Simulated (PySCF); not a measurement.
Cartesian coordinates (Å):
```xyz
21

Zr     0.2585     0.1400    -0.1171
O      0.9978    -0.0837    -1.8959
C      1.5299    -0.2454    -3.1661
H      1.9656     0.6998    -3.5411
H      0.7549    -0.5668    -3.8871
H      2.3302    -1.0090    -3.1711
O      1.1570     1.6073     0.7775
C      1.8048     2.6499     1.4221
H      2.4017     2.2827     2.2781
H      1.0816     3.3915     1.8107
H      2.4925     3.1794     0.7359
O      0.5148    -1.4910     0.9000
C      0.6834    -2.6615     1.6238
H     -0.2880    -3.0621     1.9701
H      1.3143    -2.4927     2.5168
H      1.1704    -3.4442     1.0119
O     -1.6370     0.5276    -0.2487
C     -2.9891     0.8175    -0.3494
H     -3.2193     1.8099     0.0821
H     -3.6004     0.0679     0.1877
H     -3.3195     0.8258    -1.4053
```
Charge 0, multiplicity 1.

Task: What is the computed charge on the central atom (Mulliken), total energy, dipole moment, HOMO and HOMO–LUMO gap (TPSSh-D3(BJ)/def2-TZVP // r2SCAN-D4/def2-SVP (PySCF 2.14.0))?

Result: 
```
Property                                      Value
-------------------------------------  ------------
charge on the central atom (Mulliken)        1.76 e
total energy                           -508.0378 Ha
dipole moment                                0.01 D
HOMO                                       -6.70 eV
HOMO–LUMO gap                               6.63 eV
```
